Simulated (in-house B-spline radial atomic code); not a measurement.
Whole-atom quantities along the 21-electron series, configuration 1s2 2s2 2p6 3s2 3p6 3d3/2(3). Breit and QED terms are first order and not part of the total energy; the density at the nucleus is averaged over the nuclear charge. Computed with a B-spline radial code for spherical atoms: Dirac-Hartree-Fock, jj configuration that fills j = l - 1/2 first, finite nuclei.

```csv
ion,Z,E/Z² (Eh),Σ<r²> (bohr²),n(0)/Z³ (bohr⁻³),Lamb diamagnetic shielding (ppm),repulsion over attraction,Breit energy (eV),self-energy (eV),vacuum polarisation (eV)
Re54+,75,-2.4793,0.45517,3.3476,7499.79,0.052708,434.27,399.01,-73.178
Os55+,76,-2.4883,0.44012,3.476,7640.13,0.051938,453.94,419.93,-78.133
Ir56+,77,-2.4973,0.42574,3.624,7782.52,0.051184,474.26,441.76,-83.41
Pt57+,78,-2.5064,0.41199,3.7715,7926.9,0.050445,495.25,464.56,-89.004
Au58+,79,-2.5156,0.39883,3.9308,8073.44,0.049721,516.92,488.35,-94.95
Hg59+,80,-2.5248,0.38624,4.0935,8222.16,0.049011,539.3,513.19,-101.26
Tl60+,81,-2.5341,0.37417,4.2705,8373.23,0.048314,562.4,539.12,-107.96
Pb61+,82,-2.5434,0.3626,4.4524,8526.67,0.04763,586.24,566.19,-115.08
Bi62+,83,-2.5529,0.3515,4.6463,8682.62,0.046959,610.84,594.44,-122.65
Po63+,84,-2.5624,0.34085,4.8424,8841.13,0.046299,636.22,623.92,-130.67
At64+,85,-2.572,0.33063,5.077,9002.56,0.045651,662.42,654.68,-139.24
Rn65+,86,-2.5817,0.3208,5.2462,9166.22,0.045016,689.41,686.76,-148.2
Fr66+,87,-2.5915,0.31135,5.4925,9333.36,0.044389,717.28,720.25,-157.85
Ra67+,88,-2.6014,0.30227,5.7421,9503.5,0.043772,746.01,755.22,-168.09
Ac68+,89,-2.6115,0.29352,6.049,9677.27,0.043164,775.68,791.76,-179.09
Th69+,90,-2.6216,0.2851,6.2786,9853.59,0.042568,806.21,829.9,-190.55
Pa70+,91,-2.632,0.27699,6.6442,10034.6,0.041976,837.79,869.77,-203.07
U71+,92,-2.6424,0.26917,6.8725,10217.7,0.041399,870.23,911.41,-215.95
Np72+,93,-2.6531,0.26163,7.3038,10406.6,0.040823,903.83,955.01,-230.21
Pu73+,94,-2.6638,0.25436,7.5632,10597.6,0.040262,938.33,1000.6,-244.8
Am74+,95,-2.6748,0.24735,7.9479,10794,0.039704,974,1048.29,-260.68
Cm75+,96,-2.686,0.24057,8.4466,10995.8,0.03915,1010.86,1098.17,-277.92
Bk76+,97,-2.6973,0.23402,8.8989,11201.6,0.038605,1048.82,1150.27,-296.04
Cf77+,98,-2.7088,0.2277,9.3518,11412,0.038068,1087.95,1204.68,-315.28
```

Question: With what power of Z does the column «Σ<r²> (bohr²)» change over this range?

Answer: A fit of the logarithm of its size against log Z from Z = 75 to 98 has slope -2.59. Unscreened non-relativistic hydrogenic orbitals would give -2.

Cost: 24 timed runs behind this took 0.19 to 0.57 s of wall time each (median 0.29 s), on one thread (processor not recorded).
